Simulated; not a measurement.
Question: These are the eigenvalues of the occupied orbitals of an atom or ion with whole-number occupations (hartree). Calculated with a radial shooting solver on a logarithmic mesh with Libxc functionals: Dirac Kohn-Sham, PBE, spin-unpolarised, spherical densities, point nucleus.

orbital  eigenvalue
1s1/2     -4145.926
2s1/2     -771.6764
2p1/2     -743.6684
2p3/2     -610.3526
3s1/2     -194.6049
3p1/2     -181.9233
3p3/2     -151.2943
3d3/2     -131.2162
3d5/2     -124.9697
4s1/2     -49.79174
4p1/2     -44.10555
4p3/2     -36.16681
4d3/2     -27.11093
4d5/2     -25.64739
4f5/2     -13.75748
4f7/2     -13.38029
5s1/2     -11.56360
5p1/2      -9.38281
5p3/2      -7.53934
5d3/2      -4.36058
5d5/2      -4.08963
6s1/2      -2.48068
6p1/2      -1.85511
6p3/2      -1.54702
5f5/2      -0.89420

Which element is it, and in what charge state? The configuration may be excited. Open shells, if any, fill j = l - 1/2 first.

Answer: Z = 91, protactinium, charge +3: Pa3+ in [Xe] 4f14 5d10 5f3 6s1 6p6. The list shows which subshells hold electrons but not how many an open one holds; the 1s level, -4145.9 hartree, gives Z - s = 91.1 by -(Z - s)^2/2, which with screening and relativity narrows Z to a few neighbours, and the depths of the outer levels then fix element, charge and occupations together.

Timing: the calculation behind this took 0.23 s of wall time on one thread (processor not recorded).
